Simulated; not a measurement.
CH4B2FN, SMILES `B/C=N\BF`. Total charge 0; spin multiplicity 1.

Cartesian coordinates in Å:
```
B 0.417 -0.737 0.966
C 1.208 -0.419 -0.310
N 0.228 0.238 -0.740
B -1.018 0.863 -0.627
F -2.092 0.304 -1.179
H 0.495 0.038 1.872
H -0.291 -1.696 0.988
H 2.147 -0.532 -0.850
H -1.094 1.941 -0.119
```

Problem. What are the harmonic wavenumbers in cm⁻¹ at PBE0-D4/def2-TZVP (finite differences of forces, unscaled)? (Estimate.)

Solution. Computed: 76, 163, 191, 276, 476, 614, 764, 858, 902, 953, 976, 1044, 1090, 1180, 1297, 1353, 1846, 2592, 2646, 2694, 3141.

Problem. Is this a minimum?

Solution. Yes, all 21 modes are real.

Problem. Give the ideal-gas thermochemistry at 298.15 K and 1 bar (rigid rotor, harmonic oscillator; point group C1, symmetry number 1).

Solution. Zero-point energy 150.3 kJ/mol; H(298) − E = 168.7 kJ/mol; entropy 319.7 J/(mol·K), of which translation 162.0, rotation 105.7, vibration 52.0; G(298) − E = 73.4 kJ/mol. Modes under 100 cm⁻¹ are hindered rotations or soft bends, so the harmonic entropy is rough.

Wall times of runs on this molecule (9 atoms): PBE0-D4/def2-TZVP relaxation, 40 s; PBE0-D4/def2-TZVP vibrational analysis, 2 min. They ran on 2 threads of AMD EPYC 7B13. The hosts were shared, and the program was a development build.
